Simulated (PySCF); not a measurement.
Species: C₄H₁₀ClGa.
SMILES: `C[C](C)(C)[GaH][Cl]`

Method: PBE0-D3(BJ)/def2-SVP geometry optimisation, gas phase in PySCF.

Masses are those of the commonest isotopes; rigid-rotor values at the optimised geometry. 

(1) Give the principal moments of inertia and the rotational constants in MHz.

(2) What kind of rotor is it?

(3) Is it planar, by Δ = Ic − Ia − Ib?

(4) Give the coordinates in the principal-axis frame, origin at the centre of mass.

(5) Where do the levels up to J = 2 lie, in MHz?

(6) Predict some low-J microwave lines.

## Answers

(1) Ia = 164.91, Ib = 402.51, Ic = 456.84 u·Å²; 505379 MHz·u·Å²/I gives A = 3065, B = 1256, C = 1106 MHz.

(2) An asymmetric top; Ray's κ = -0.848.

(3) Not planar: Δ = Ic − Ia − Ib = -110.58 u·Å². For a rigid frame Δ = −2 Σ m c², so Σ m c² = 55.29 u·Å² lies off the ab plane: 17.73 from hydrogen and 37.56 from heavier atoms. The atom farthest from that plane is 2.19 Å away.

(4) The sense of each axis is arbitrary; atoms in the order of the calculation.
| atom | mass (u) | a (Å) | b (Å) | c (Å) |
| --- | --- | --- | --- | --- |
| C1 | 12.000 | -1.363 | -1.231 | 1.200 |
| C2 | 12.000 | -1.368 | -0.281 | 0.001 |
| C3 | 12.000 | -1.443 | -1.089 | -1.296 |
| C4 | 12.000 | -2.538 | 0.696 | 0.093 |
| Ga5 | 68.926 | 0.357 | 0.701 | 0.000 |
| Cl6 | 34.969 | 2.072 | -0.632 | 0.000 |
| H7 | 1.008 | -2.288 | -1.837 | 1.209 |
| H8 | 1.008 | -1.322 | -0.692 | 2.162 |
| H9 | 1.008 | -0.510 | -1.926 | 1.167 |
| H10 | 1.008 | -0.593 | -1.782 | -1.398 |
| H11 | 1.008 | -2.368 | -1.696 | -1.311 |
| H12 | 1.008 | -1.466 | -0.446 | -2.192 |
| H13 | 1.008 | -2.507 | 1.296 | 1.017 |
| H14 | 1.008 | -3.498 | 0.148 | 0.093 |
| H15 | 1.008 | -2.563 | 1.397 | -0.757 |
| H16 | 1.008 | 0.724 | 2.223 | 0.000 |

(5) Above 0(0,0):
J = 1: 1(0,1) 2362, 1(1,1) 4171, 1(1,0) 4320
J = 2: 2(0,2) 7077, 2(1,2) 8745, 2(1,1) 9193, 2(2,1) 14620, 2(2,0) 14629
Those of J = 1 are B + C, A + C and A + B.

(6) The dipole components are |μa| = 2.34 D, |μb| = 0.75 D, |μc| = 0.01 D. The squared components, which scale the intensities, stand as 1.00 : 0.10 : 0.00 (a : b : c). Some lines, for components of 0.1 D or more:

```csv
type,branch,"J(Ka,Kc)",MHz,lower level (cm⁻¹)
a,R,"1(0,1) ← 0(0,0)",2362,0.000
b,R,"2(0,2) ← 1(1,1)",2906,0.139
b,R,"1(1,1) ← 0(0,0)",4171,0.000
b,Q,"2(2,0) ← 2(1,1)",5436,0.307
b,Q,"3(2,2) ← 3(1,3)",6105,0.520
a,R,"3(2,2) ← 2(2,1)",7085,0.488
a,R,"3(2,1) ← 2(2,0)",7121,0.488
a,R,"3(1,2) ← 2(1,1)",7304,0.307
b,Q,"3(3,0) ← 3(2,1)",9380,0.726
b,R,"2(2,0) ← 1(1,1)",10458,0.139
```

PBE0-D3(BJ)/def2-SVP frequencies: not computed here. Constants of a rigid frame at the computed geometry: no zero-point averaging, no centrifugal distortion. A rigid rotor knows nothing of internal rotation, which can split or shift real lines. Quadrupole hyperfine structure (35Cl, 69Ga) is left out.

Hardware: one thread of an Intel Xeon Platinum 8488C (shared host). Cost: 68 s, 0.70 GiB resident at most. That covers the optimisation of the geometry.

The values belong to the conformer `[CH3:1][C:2]([CH3:3])([CH3:4])[GaH:5][Cl:6]`: C1–C2–Ga5–Cl6 55°.
